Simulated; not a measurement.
Values are calculated unless marked as measured or tabulated.
All-electron atom: Bk3+ in [Rn] 5f7 6f1 (not the ground configuration).

Level of theory: scalar-relativistic Kohn-Sham, PBE, spin-polarised, spherical densities, finite nucleus; open shells are filled with parallel spins first (spin-orbit coupling, left out, can overturn this in heavy ions); Fermi nuclear charge, rms radius 5.82 fm (estimated from 0.836 A^(1/3) + 0.57 fm) (a radial shooting solver on a logarithmic mesh with Libxc functionals).

Energy parts (hartree):
| part | energy |
|---|---|
| total | -32045.8749 |
| kinetic | 38539.0363 |
| electron-nucleus | -81772.4776 |
| Hartree | 11706.2198 |
| exchange-correlation | -518.6534 |

Orbitals (lengths in bohr, moments of r in powers of bohr; <r^-3> diverges for s and p1/2; r(max) is where P^2 peaks; r(90%) holds 90 % of the orbital's charge):
orbital	occ.	eigenvalue (hartree)	r(90%)	<1/r>	r(max)	<r^-3>
1s down	1	-4854.489	0.0235	135.3	0.007361	-
1s up	1	-4854.489	0.0235	135.3	0.007361	-
2s up	1	-927.7947	0.0828	31.93	0.04444	-
2s down	1	-927.7937	0.0828	31.93	0.04444	-
2p up	3	-756.3065	0.0819	25.86	0.03857	59690
2p down	3	-756.3055	0.0819	25.86	0.03857	59690
3s up	1	-239.3088	0.201	11.71	0.1262	-
3s down	1	-239.2739	0.201	11.71	0.1262	-
3p up	3	-192.2796	0.212	10.02	0.1303	14780
3p down	3	-192.2427	0.212	10.02	0.1303	14790
3d up	5	-154.6554	0.200	9.236	0.1068	1561
3d down	5	-154.6264	0.200	9.237	0.1068	1561
4s up	1	-63.89317	0.420	5.129	0.2803	-
4s down	1	-63.87112	0.420	5.128	0.2803	-
4p up	3	-48.55524	0.460	4.449	0.3021	4000
4p down	3	-48.53708	0.460	4.448	0.3021	3998
4d up	5	-34.23937	0.487	4.016	0.3046	389.1
4d down	5	-34.21904	0.487	4.016	0.3047	388.9
4f up	7	-19.49527	0.495	3.678	0.2618	88.91
4f down	7	-19.46219	0.494	3.678	0.2620	88.90
5s up	1	-15.64971	0.848	2.351	0.5747	-
5s down	1	-15.54101	0.845	2.360	0.5737	-
5p up	3	-10.79388	0.965	2.012	0.6412	1001
5p down	3	-10.65334	0.962	2.022	0.6396	1012
5d up	5	-5.97590	1.14	1.689	0.7174	81.51
5d down	5	-5.80956	1.14	1.697	0.7147	82.52
6s up	1	-3.38584	1.82	1.028	1.197	-
6s down	1	-3.23712	1.85	1.014	1.203	-
6p up	3	-2.16270	2.24	0.8250	1.424	178.0
6p down	3	-2.05318	2.28	0.8077	1.440	167.9
5f up	7	-1.56321	1.72	1.183	0.8818	10.17
5f down	0	-1.39789	1.78	1.168	0.8799	9.960
6d up	0	-1.05935	3.23	0.5763	1.895	9.122
7s up	0	-1.01170	4.12	0.4365	2.683	-
6d down	0	-0.99726	3.30	0.5602	1.934	8.369
7s down	0	-0.96420	4.10	0.4349	2.723	-
6f up	1	-0.43567	6.36	0.2772	4.015	0.4606

The highest occupied level is 6f up at -11.855 eV. The configuration is held as typed, so some empty levels lie below it. The electron density at the nucleus is 1.055e+07 e/bohr^3 (large components only). Summed over all electrons, <r^2> = 67.51 bohr^2, which gives a Langevin (diamagnetic) susceptibility term of -53.5 x 10^-6 cm^3/mol.

The calculation behind this took 0.39 s of wall time on one thread (processor not recorded).
